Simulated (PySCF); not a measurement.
Structure problem from calculated spectra and properties.

Elements present: C, H, N and O. Monoisotopic mass: 99.0684 u.

| Item | Value |
| --- | --- |
| UV, first state | lowest singlet excitation: 5.82 eV (213 nm, f = 0.001) [TDDFT wB97X-D/def2-SVPD] |
| Triplet | lowest triplet excitation (Tamm–Dancoff): 5.37 eV [TDA wB97X-D/def2-SVPD] |
| Valence photoelectron | vertical ionisation energy: 8.95 eV [ΔSCF wB97X-D/def2-SVPD] |
| 13C NMR | chemical shifts (computed TMS as zero) by class: 167.8 (1 C), 23.7 (1 C), 23.3 (1 C), 6.9 (2 C) ppm [GIAO PBE0/pcSseg-1] |
| Dipole | 3.87 D [wB97X-D/def2-SVPD] |
| Polarisability | 71.1 au [wB97X-D/def2-SVPD] |
| Rotational structure | rotational constants A, B, C: 6.700, 1.454, 1.332 GHz [PBE0-D3(BJ)/def2-SVP] |

The electronic properties come from PySCF, for the isolated species, density fitting. Levels stand in brackets. Isolated species at its PBE0-D3(BJ)/def2-SVP geometry (one conformer only). NMR values are class means; diastereotopic atoms form classes of their own.

Q: Which formula fits the mass and the elements?

A: C5H9NO (calculated 99.0684). No other formula that holds each of these elements comes within 0.0003 u with a fitting electron parity and a possible valence count.

Q: What is the compound? Reason from the data.

A: Numbering: `[CH3:1][C:2](=[O:3])[NH:4][CH:5]1[CH2:6][CH2:7]1`. Its formula, C5H9NO, gives 2 degrees of unsaturation: 1 ring and 1 π bond in the structure found. 5 carbons fall into 4 classes; from least to most shielded: amide carbonyl carbon [C2] (167.8 ppm), methyl carbon next to a carbonyl [C1] (23.7 ppm), ring sp3 carbon bound to nitrogen [C5] (23.3 ppm), three-membered-ring carbon [C6/C7] (6.9 ppm, 2 C). The first electron is taken from the HOMO, whose largest Löwdin shares are 0.36 on the amide nitrogen, 0.17 on the amide oxygen and 0.13 on the sp3 carbon bound to nitrogen. By its constants the optimised geometry is an asymmetric top. Structure: `CC(=O)NC1CC1`. Computed isomers that give other values at the same levels: `C=CC(=O)N(C)C` (rotational constant A: 4.828 GHz; this holds for the one conformer computed); `CN1CCCC1=O` (rotational constant A: 3.798 GHz; this holds for the one conformer computed); `CN(C)/C=C/C=O` (rotational constant A: 6.298 GHz; this holds for the one conformer computed). The assignments are read from this structure; whether some other isomer fits the data as well wasn't checked.

Conformer computed: `[CH3:1][C:2](=[O:3])[NH:4][CH:5]1[CH2:6][CH2:7]1`: C1–C2–N4–C5 180°, C2–N4–C5–C6 -142°.

Wall times with 16 atoms in the input: PBE0/pcSseg-1 NMR shielding, 20 s; PBE0-D3(BJ)/def2-SVP geometry optimisation (4 runs), 50 to 83 s each; TDDFT wB97X-D/def2-SVPD, 2.1 min. They ran on one thread (processor not recorded). The times give a sense of scale, and aren't a controlled comparison.
